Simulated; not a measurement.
Cn, configuration [Rn] 5f14 6d8 7s2 7p2 (a chosen configuration; the ground configuration is not known).

Method: scalar-relativistic Kohn-Sham, PBEsol, spin-unpolarised, spherical densities, finite nucleus; Fermi nuclear charge, rms radius 6.07 fm (estimated from 0.836 A^(1/3) + 0.57 fm); computed with a radial shooting solver on a logarithmic mesh with Libxc functionals.

Energy parts (eV):
total: -1276159.08
kinetic: 1688359.60
electron-nucleus: -3400206.36
Hartree: 453972.87
exchange-correlation: -18285.19

Orbitals (lengths in bohr, moments of r in powers of bohr; <r^-3> diverges for s and p1/2):
| orbital | occ. | eigenvalue (eV) | <r^-3> | <r> |
|---|---|---|---|---|
| 1s | 2 | -192096.0 | - | 0.009812 |
| 2s | 2 | -39106.09 | - | 0.04120 |
| 2p | 6 | -29393.31 | 116100 | 0.04156 |
| 3s | 2 | -10480.06 | - | 0.1076 |
| 3p | 6 | -7888.996 | 30550 | 0.1173 |
| 3d | 10 | -6313.383 | 2681 | 0.1083 |
| 4s | 2 | -2992.604 | - | 0.2295 |
| 4p | 6 | -2154.246 | 8866 | 0.2578 |
| 4d | 10 | -1554.970 | 733.7 | 0.2663 |
| 4f | 14 | -998.3619 | 172.2 | 0.2528 |
| 5s | 2 | -777.8216 | - | 0.4530 |
| 5p | 6 | -498.6862 | 2534 | 0.5246 |
| 5d | 10 | -280.7044 | 185.0 | 0.5921 |
| 5f | 14 | -81.4923 | 31.45 | 0.7087 |
| 6s | 2 | -144.6343 | - | 0.9256 |
| 6p | 6 | -69.6681 | 509.0 | 1.158 |
| 6d | 8 | -15.0187 | 21.99 | 1.644 |
| 7s | 2 | -14.1862 | - | 2.287 |
| 7p | 2 | -3.2214 | 36.68 | 3.683 |

The highest occupied level is 7p at -3.221 eV. The density falls to 0.001 e/bohr^3 at r = 4.93 bohr.

Cost: the calculation behind this took 0.26 s of wall time on one thread (processor not recorded).
